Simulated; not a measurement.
C₂H₁₀GaNO (`[CH3][Ga-]([CH3])([NH3+])[OH]`), relaxed with RKS PBE-D4/def2-SVP from a rough embedded geometry. The force threshold is 0.03 eV/Å; the program also tests the step.

Charge 0, multiplicity 1.

Start:

```xyz
15

C     0.233    0.185   -1.789
Ga   -0.255   -0.231    0.042
C     1.406   -0.447    1.084
N    -1.292    1.173    0.822
O    -1.257   -1.767    0.119
H     0.823   -0.687   -2.271
H    -0.702    0.272   -2.425
H     0.804    1.071   -1.865
H     1.190   -0.709    2.170
H     2.036   -1.300    0.699
H     2.030    0.478    1.068
H    -0.705    2.076    0.736
H    -1.540    1.007    1.695
H    -2.132    1.333    0.176
H    -0.641   -2.454   -0.262
```

By how much does the energy fall, and how many steps does the optimiser take? (Estimate.)

The calculation gave: 1.23 eV, in 6 steps, 1 of them rejected.

Which bonds change most? (An estimate is asked.)

The program gave: Ga2–N4 from 1.912 to 2.153 Å; N4–H13 from 0.923 to 1.029 Å; C1–Ga2 from 1.940 to 1.997 Å; C1–H8 from 1.057 to 1.110 Å.

Give the relaxed structure. (An estimate is asked.)

Computed: 
```xyz
15

C     0.240    0.228   -1.987
Ga    0.041   -0.404   -0.103
C     1.539   -0.454    1.217
N    -1.239    1.113    0.733
O    -1.350   -1.600    0.205
H     0.763   -0.530   -2.606
H    -0.750    0.407   -2.455
H     0.833    1.164   -2.049
H     1.158   -0.598    2.250
H     2.230   -1.295    1.002
H     2.143    0.477    1.193
H    -0.867    2.067    0.812
H    -1.520    0.794    1.669
H    -2.094    1.144    0.162
H    -1.126   -2.513   -0.044
```
